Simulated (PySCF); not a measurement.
## Calculated properties of Zr(C5H4COOH)Cl3 (`O=C(O)[c-]12->[Zr+]345([Cl])([Cl])([Cl])<-[cH]([cH]->3[cH]->41)[cH]->52`)

Species: Zr(C5H4COOH)Cl3, C₆H₅Cl₃O₂Zr (singlet state).
Cartesian coordinates in Å at the PBE0-D3(BJ)/def2-SVP level; atoms count from 1:
```
atom  x, y, z in Å
Zr1   -0.140    0.336   -1.585
C2     0.090   -0.418    0.775
C3     0.703   -1.739    1.037
O4     0.078   -2.741    1.256
O5     2.039   -1.687    0.992
C6    -1.302   -0.215    0.573
C7    -1.507    1.160    0.349
C8    -0.244    1.814    0.421
C9     0.741    0.843    0.697
H10    2.362   -2.585    1.160
H11   -2.049   -1.008    0.570
H12   -2.460    1.641    0.134
H13   -0.069    2.880    0.274
H14    1.811    1.008    0.803
Cl15   2.038    0.902   -2.272
Cl16  -1.539    1.692   -2.896
Cl17  -0.580   -1.883   -2.227
```

From PBE0-D3(BJ)/def2-SVP geometry optimisation, gas phase, def2 core potentials past Kr (PySCF):

```yaml
Point_group: C1
Rotational_constants_A_B_C: 0.716, 0.420, 0.417 GHz
```

**B3LYP/def2-SVPD ground state and vertical TDDFT (core frozen in the response) (PySCF)**

```yaml
Dipole_moment: 3.73 D
HOMO_energy: -8.03 eV
LUMO_energy: -2.77 eV
HOMO–LUMO_gap: 5.26 eV
Lowest_singlet_excitation: 4.29 eV (289 nm, f = 0.003)
Strongest_line_among_the_10_lowest_singlet_transitions: S3 at 4.56 eV (272 nm, f = 0.035)
Lowest_triplet_excitation_Tamm–Dancoff: 3.92 eV
Static_isotropic_polarisability: 152.2 au
```

**KT2/pcSseg-1 (def2-TZVP on Zr) ground state and GIAO shieldings (PySCF)**

```yaml
13C_chemical_shifts_computed_TMS_as_zero_by_class: 153.7 (C3), 114.5 (C6/C9), 113.8 (C2), 112.7 (C7/C8) ppm
1H_chemical_shifts_computed_TMS_as_zero_by_class: 7.06 (H11/H14), 6.44 (H12/H13), 5.70 (H10) ppm
```

Monoisotopic mass from the formula: 303.8402 u.

The largest Löwdin shares of the LUMO are 0.43 on Zr1, 0.10 on Cl17, 0.08 on C2 and 0.07 on Cl16. S1 lies 0.97 eV below the HOMO–LUMO gap; its leading configuration is HOMO→LUMO, weight 0.87. A dipole of 3.73 D is allowed in C1, and pure rotational transitions are dipole-allowed. The largest Löwdin shares of the HOMO are 0.18 on C6, 0.17 on Cl15, 0.14 on C9 and 0.14 on Cl17.

Geometry: PBE0-D3(BJ)/def2-SVP; no solvent or vibrations. Atoms past krypton carry effective core potentials; spin–orbit coupling is left out. Atoms bound to Zr lack the heavy atom's spin–orbit term in their shielding, so their NMR values are less reliable. NMR classes are plain means over equivalent atoms (diastereotopic ones count apart unless rotation or inversion swaps them), as if these changed places fast; in this geometry the members of some classes differ.

Wall time of the runs with 17 atoms in the input: KT2/pcSseg-1 Zr:def2-TZVP NMR shielding, 2.1 min; TDDFT B3LYP/def2-SVPD, 3.3 min; PBE0-D3(BJ)/def2-SVP geometry optimisation, 24 min. They ran on one thread of Arm Neoverse V1. The times give a sense of scale, and aren't a controlled comparison. The hosts were shared with other jobs, which can slow a run.
